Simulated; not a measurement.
Program: an electronic-structure code.

input.yaml

```yaml
crystal:
  periodic: [false, false, false]
  atoms:
    - { symbol: B, position_ang: [0.0, 0.0, 0.0] }
    - { symbol: H, position_ang: [0.0, 0.0, 1.54] }
    - { symbol: Cl, position_ang: [1.6108, 0.0, -0.93] }
    - { symbol: H, position_ang: [-1.0305, 0.0, -0.595] }
    - { symbol: "N", position_ang: [0.3946, 1.7107, 0.5833] }
    - { symbol: H, position_ang: [1.1678, 1.8639, 1.292] }
    - { symbol: C, position_ang: [-0.3643, 2.8576, 0.0641] }
    - { symbol: H, position_ang: [-0.9567, 2.5406, -0.8194] }
    - { symbol: H, position_ang: [-1.0489, 3.2361, 0.8516] }
    - { symbol: H, position_ang: [0.339, 3.6635, -0.2326] }
    - { symbol: H, position_ang: [0.2018, 0.8748, 1.5631] }
basis:
  gaussian: { orbitals: def2-SVP }
hamiltonian:
  xc: pbe
  dispersion: d4
neb:
  order_check: false
  images: 7
  f_tol: 0.05
  max_iterations: 60
  final_atoms:
    - { symbol: B, position_ang: [0.0, 0.0, 0.0] }
    - { symbol: H, position_ang: [0.0, 0.0, 1.54] }
    - { symbol: Cl, position_ang: [1.6108, 0.0, -0.93] }
    - { symbol: H, position_ang: [-1.0305, 0.0, -0.595] }
    - { symbol: "N", position_ang: [0.3946, 1.7107, 0.5833] }
    - { symbol: H, position_ang: [1.1678, 1.8639, 1.292] }
    - { symbol: C, position_ang: [-0.3643, 2.8576, 0.0641] }
    - { symbol: H, position_ang: [-0.9567, 2.5406, -0.8194] }
    - { symbol: H, position_ang: [-1.0489, 3.2361, 0.8516] }
    - { symbol: H, position_ang: [0.339, 3.6635, -0.2326] }
    - { symbol: H, position_ang: [0.2018, 0.8748, 1.5631] }
  initial_path:
    images:
      - { positions_ang: [[0.0, 0.0, 0.0], [0.0, 0.0, 1.54], [1.6108, 0.0, -0.93], [-1.0305, 0.0, -0.595], [0.3946, 1.7107, 0.5833], [1.1678, 1.8639, 1.292], [-0.3643, 2.8576, 0.0641], [-0.9567, 2.5406, -0.8194], [-1.0489, 3.2361, 0.8516], [0.339, 3.6635, -0.2326], [0.2018, 0.8748, 1.5631]] }
      - { positions_ang: [[0.0, 0.0, 0.0], [0.0, 0.0, 1.54], [1.6108, 0.0, -0.93], [-1.0305, 0.0, -0.595], [0.3946, 1.7107, 0.5833], [1.1678, 1.8639, 1.292], [-0.3643, 2.8576, 0.0641], [-0.9567, 2.5406, -0.8194], [-1.0489, 3.2361, 0.8516], [0.339, 3.6635, -0.2326], [0.2018, 0.8748, 1.5631]] }
      - { positions_ang: [[0.0, 0.0, 0.0], [0.0, 0.0, 1.54], [1.6108, 0.0, -0.93], [-1.0305, 0.0, -0.595], [0.3946, 1.7107, 0.5833], [1.1678, 1.8639, 1.292], [-0.3643, 2.8576, 0.0641], [-0.9567, 2.5406, -0.8194], [-1.0489, 3.2361, 0.8516], [0.339, 3.6635, -0.2326], [0.2018, 0.8748, 1.5631]] }
      - { positions_ang: [[0.0, 0.0, 0.0], [0.0, 0.0, 1.54], [1.6108, 0.0, -0.93], [-1.0305, 0.0, -0.595], [0.3946, 1.7107, 0.5833], [1.1678, 1.8639, 1.292], [-0.3643, 2.8576, 0.0641], [-0.9567, 2.5406, -0.8194], [-1.0489, 3.2361, 0.8516], [0.339, 3.6635, -0.2326], [0.2018, 0.8748, 1.5631]] }
      - { positions_ang: [[0.0, 0.0, 0.0], [0.0, 0.0, 1.54], [1.6108, 0.0, -0.93], [-1.0305, 0.0, -0.595], [0.3946, 1.7107, 0.5833], [1.1678, 1.8639, 1.292], [-0.3643, 2.8576, 0.0641], [-0.9567, 2.5406, -0.8194], [-1.0489, 3.2361, 0.8516], [0.339, 3.6635, -0.2326], [0.2018, 0.8748, 1.5631]] }
      - { positions_ang: [[0.0, 0.0, 0.0], [0.0, 0.0, 1.54], [1.6108, 0.0, -0.93], [-1.0305, 0.0, -0.595], [0.3946, 1.7107, 0.5833], [1.1678, 1.8639, 1.292], [-0.3643, 2.8576, 0.0641], [-0.9567, 2.5406, -0.8194], [-1.0489, 3.2361, 0.8516], [0.339, 3.6635, -0.2326], [0.2018, 0.8748, 1.5631]] }
      - { positions_ang: [[0.0, 0.0, 0.0], [0.0, 0.0, 1.54], [1.6108, 0.0, -0.93], [-1.0305, 0.0, -0.595], [0.3946, 1.7107, 0.5833], [1.1678, 1.8639, 1.292], [-0.3643, 2.8576, 0.0641], [-0.9567, 2.5406, -0.8194], [-1.0489, 3.2361, 0.8516], [0.339, 3.6635, -0.2326], [0.2018, 0.8748, 1.5631]] }
      - { positions_ang: [[0.0, 0.0, 0.0], [0.0, 0.0, 1.54], [1.6108, 0.0, -0.93], [-1.0305, 0.0, -0.595], [0.3946, 1.7107, 0.5833], [1.1678, 1.8639, 1.292], [-0.3643, 2.8576, 0.0641], [-0.9567, 2.5406, -0.8194], [-1.0489, 3.2361, 0.8516], [0.339, 3.6635, -0.2326], [0.2018, 0.8748, 1.5631]] }
      - { positions_ang: [[0.0, 0.0, 0.0], [0.0, 0.0, 1.54], [1.6108, 0.0, -0.93], [-1.0305, 0.0, -0.595], [0.3946, 1.7107, 0.5833], [1.1678, 1.8639, 1.292], [-0.3643, 2.8576, 0.0641], [-0.9567, 2.5406, -0.8194], [-1.0489, 3.2361, 0.8516], [0.339, 3.6635, -0.2326], [0.2018, 0.8748, 1.5631]] }
```

Command:

```bash
$ dft run input.yaml --threads 2 --pin off --max-ram 3072MiB --backend cpu --events-out ev --progress --plain --runs-dir out
```

Problem. What happens?

Solution. The input was rejected before any iteration.

```
Error: invalid value for `neb.final_atoms`: is identical to crystal.atoms — the two endpoints must differ for a path to exist
```
